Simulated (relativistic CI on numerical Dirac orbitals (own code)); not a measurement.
One change at a time: Rf30+

Base calculation: Dirac-Coulomb-Breit CI, orbitals from a KLI potential per configuration, model QED, unscaled Slater integrals.

CI space (outside the closed core [Kr] 4d10 4f14): 5s2 5p6 5d6, 5s2 5p6 5d5 5f, 5s2 5p5 5d7, 5s2 5p4 5d8, 5s2 5p6 5d5 6s, 5s2 5p6 5d5 5g, 5s 5p6 5d7, 5s2 5p6 5d5 6p, 5s2 5p6 5d4 5f 6s, 5s2 5p6 5d4 6s2, 5p6 5d8, 5s2 5p6 5d5 6d, 5s2 5p6 5d5 7s, 5s 5p6 5d6 6s, 5s 5p6 5d5 6s2, 5p6 5d7 6s. Levels of other configurations are missing.

The lowest level and the first level of each name with at least 55 % of one term (blank where a level has no safe partner in the second run):

```tsv
Level	Base (cm⁻¹)	Shift (cm⁻¹)
5s2 5p6 5d6 3F_4	0	0
5s2 5p6 5d6 3P_0	56509	+4
5s2 5p6 5d6 5D_3	172738	-1
5s2 5p6 5d6 3G_5	198654	-1
5s2 5p6 5d6 3H_6	201684	-2
5s2 5p6 5d6 3P_1	243279	+4
5s2 5p6 5d6 3F_3	249973	+4
5s2 5p6 5d6 5D_2	359565	-1
5s2 5p6 5d6 5D_0	365217	0
5s2 5p6 5d6 3H_5	389156	-2
5s2 5p6 5d6 1I_6	400328	-2
5s2 5p6 5d6 1D_2	487650	+7
5s2 5p6 5d6 1S_0	526460	+9
5s2 5p5 5d7 5G°_6	1284430	+938
```

At this charge energies of transitions that change n are usually good to better than 1 %, and those within a shell (Δn = 0) to a few per cent. Terms inside the open d or f shell come out 10 to 20 % too wide with unscaled integrals.

Question: One thing was changed in a second run, which moved the levels as shown. Which?
A. QED terms removed
B. Breit term removed
C. configuration mixing switched off
D. one mean potential for all configurations
E. P86 correlation estimate

Answer: E. P86 correlation estimate. A correlation estimate moves all levels of a configuration together before mixing; mixed levels move by a weighted share.

LS names give the leading component of a level, which can be under half, so a name can repeat, a term be missing and a line seem to break the LS rules.

Time and hardware: two timed runs behind this took 2.8 s of wall time each, on one thread (processor not recorded).
